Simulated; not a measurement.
Species: Rh2+. Configuration: [Kr] 4d7 (the NIST ground configuration). Calculated with a radial shooting solver on a logarithmic mesh with Libxc functionals: Dirac Kohn-Sham, PBE, spin-unpolarised, spherical densities, finite nucleus; open shells fill j = l - 1/2 first; Fermi nuclear charge, rms radius 4.4945 fm.

Normalised radial functions P(r) = r R(r) (large component), r in bohr:

r,3d3/2,4s1/2,4p3/2
0.001115,0.0000,0.0458,0.0006
0.001487,0.0000,0.0591,0.0010
0.001984,0.0000,0.0758,0.0017
0.002667,0.0001,0.0969,0.0030
0.003557,0.0002,0.1218,0.0053
0.004745,0.0003,0.1508,0.0090
0.006328,0.0007,0.1827,0.0154
0.00844,0.0015,0.2148,0.0259
0.01135,0.0034,0.2424,0.0435
0.01514,0.0074,0.2550,0.0704
0.02019,0.0158,0.2406,0.1107
0.02692,0.0333,0.1838,0.1672
0.03591,0.0682,0.0723,0.2391
0.0479,0.1348,-0.0925,0.3164
0.06439,0.2589,-0.2831,0.3744
0.08589,0.4588,-0.4112,0.3641
0.1146,0.7515,-0.3756,0.2357
0.1528,1.1151,-0.1076,-0.0304
0.2038,1.4650,0.3175,-0.3633
0.274,1.6623,0.6341,-0.5807
0.3654,1.5661,0.5003,-0.4545
0.4874,1.1879,-0.1195,0.0496
0.65,0.6924,-0.8492,0.6873
0.867,0.2929,-1.1806,1.0713
1.166,0.0793,-0.9484,0.9903
1.555,0.0132,-0.4923,0.6196
2.074,0.0011,-0.1633,0.2656
2.766,0.0000,-0.0321,0.0740
3.689,0.0000,-0.0033,0.0120
4.959,0.0000,-0.0001,0.0009
6.615,0.0000,0.0000,0.0000
8.822,0.0000,0.0000,0.0000

3d3/2: eigenvalue -324.34 eV, 0 radial nodes, <r> = 0.368 bohr, 90 % of the charge inside 0.585 bohr. 4s1/2: eigenvalue -103.32 eV, 3 radial nodes at r = 0.0411, 0.165, 0.466 bohr, <r> = 0.978 bohr, 90 % of the charge inside 1.42 bohr. 4p3/2: eigenvalue -69.909 eV, 2 radial nodes at r = 0.149, 0.476 bohr, <r> = 1.08 bohr, 90 % of the charge inside 1.60 bohr.

The calculation behind this needed 0.18 s on one thread (processor not recorded).
